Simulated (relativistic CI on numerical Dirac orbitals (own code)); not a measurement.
Computed by Dirac-Coulomb-Breit CI, KLI orbitals optimised for each configuration, model QED, unscaled Slater integrals (own radial code, finite nucleus).

Configuration list (outside the closed core [Ar] 3d10): 4s²4p², 4s4p³, 4s²4p4d, 4p⁴, 4s²4d², 4s²4p4f, 4s4p²4d, 4s²4f², 4s4p²4f, 4p²4d², 4s²4d4f, 4p³4d, 4s4p4d², 4p²4f², 4p³4f, 4s4p4d4f, 4s4p4f², 4p²4d4f, 4s²4d5s, 4s²4p5s, 4s²4f5s, 4p³5s, 4s²4p5p, 4s4p4d5s, 4s²4p5d, 4s4p²5s, 4s4p4f5s, 4p²4d5s, 4s²4p5f, 4s4p²5p, 4s²4p5g, 4p²4f5s, 4s4p²5d, 4s²5s², 4s4p²5f, 4s²4p6s. Levels of other configurations are missing.

At this charge energies of transitions that change n are usually good to better than 1 %, and those within a shell (Δn = 0) to a few per cent.

Outline of the computed level scheme of Ra LVII. Lowest level of each configuration: 4s²4p² ³P0 at 0.000 eV; 4s4p³ ³P°2 at 373.207 eV; 4s²4p4d ³F°2 at 442.213 eV; 4s4p²4d ³D1 at 578.764 eV; 4s²4p4f ³G3 at 725.644 eV; 4p⁴ ³P2 at 772.066 eV.

Some strong electric-dipole decays among the lowest 45 levels: 4s²4p4d ³D°1 → 4s²4p² ³P0 (6.1e+12 s⁻¹); 4s4p²4d ³D2 → 4s4p³ ³P°2 (4.6e+12 s⁻¹); 4s²4p4d ³P°0 → 4s²4p² ³P1 (4.4e+12 s⁻¹); 4s²4p4d ³P°1 → 4s²4p² ³P1 (4.0e+12 s⁻¹); 4s²4p4d ³F°3 → 4s²4p² ¹D2 (3.8e+12 s⁻¹); 4s4p²4d ³D3 → 4s4p³ ³P°2 (3.7e+12 s⁻¹); 4s²4p4d ³D°2 → 4s²4p² ¹D2 (3.2e+12 s⁻¹); 4s4p²4d ³P1 → 4s4p³ ³P°2 (2.9e+12 s⁻¹).

LS names give the leading component of a level, which can be under half, so a name can repeat, a term be missing and a line seem to break the LS rules.

Timing: the calculation behind this needed 4.4 s on one thread (processor not recorded).
